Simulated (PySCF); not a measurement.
Species: C4H13NOSi.
Z-matrix (Å and degrees, PBE0-D3(BJ)/def2-SVP geometry), rows numbered from 1:
```
C 
C   1  1.5158
O   2  1.4037  1  112.22
Si  3  1.6738  2  125.09  1    95.72
N   4  1.7214  3  112.53  2    42.68
C   4  1.8783  3  111.74  2   -77.82
C   6  1.5263  4  113.94  3   -52.52
H   1  1.1005  2  110.37  3    55.65
H   1  1.1011  2  111.34  3   -64.22
H   1  1.1013  2  110.78  3   175.59
H   2  1.1042  1  109.53  3  -119.58
H   2  1.1074  1  110.13  3   123.47
H   4  1.4898  3  102.46  2   162.66
H   5  1.0110  4  123.23  3  -107.70
H   5  1.0116  4  123.93  3    65.35
H   6  1.1056  4  108.08  3    70.55
H   6  1.1043  4  107.70  3  -175.66
H   7  1.1008  6  111.35  4    59.77
H   7  1.1014  6  112.01  4  -179.60
H   7  1.1018  6  111.38  4   -59.43
```

The closed-shell ground state was solved at several levels (PySCF, density fitting, gas phase, non-relativistic).

```json
{"level": "CAM-B3LYP/def2-SVPD", "basis functions": "251", "total energy (Eh)": "-579.3730", "HOMO (eV)": "-8.82", "LUMO (eV)": "1.14", "gap (eV)": "9.96", "dipole (D)": "2.08"}
{"level": "wB97X-D/pcSseg-1", "basis functions": "191", "total energy (Eh)": "-579.6555", "HOMO (eV)": "-9.24", "LUMO (eV)": "2.92", "gap (eV)": "12.16", "dipole (D)": "2.26"}
```

Task: What might PBE0/pcSseg-1 (191 basis functions) give for the same quantities?

Result: Total energy -579.2854 Eh, HOMO -7.32 eV, LUMO 1.10 eV, gap 8.42 eV, dipole 2.25 D.

Task: Over all these levels, which gives the widest orbital gap and which the narrowest?

Result: wB97X-D/pcSseg-1 (range-separated hybrid) has the widest, 12.16 eV, and PBE0/pcSseg-1 (global hybrid, 25 % exact exchange) the narrowest, 8.42 eV. The two share the basis. From the narrowest to the widest the HOMO moves by -1.92 eV and the LUMO by +1.82 eV.

Task: How far do the dipole and the HOMO energy spread over the levels?

Result: The dipole runs from 2.08 to 2.26 D (mean 2.20 D) and the HOMO from -9.24 to -7.32 eV.

One conformer stands for the species.

The pairwise dispersion term of wB97X-D wasn't added to the energies; at a given geometry it leaves orbitals and properties as they are.

Wall time of the runs with 20 atoms in the input: PBE0/pcSseg-1 NMR shielding, 23 s; wB97X-D/pcSseg-1 NMR shielding, 29 s; TDDFT CAM-B3LYP/def2-SVPD, 5.7 min. They ran on one thread of Arm Neoverse V2. The times give a sense of scale, and aren't a controlled comparison. The hosts were shared, so the times are rough.
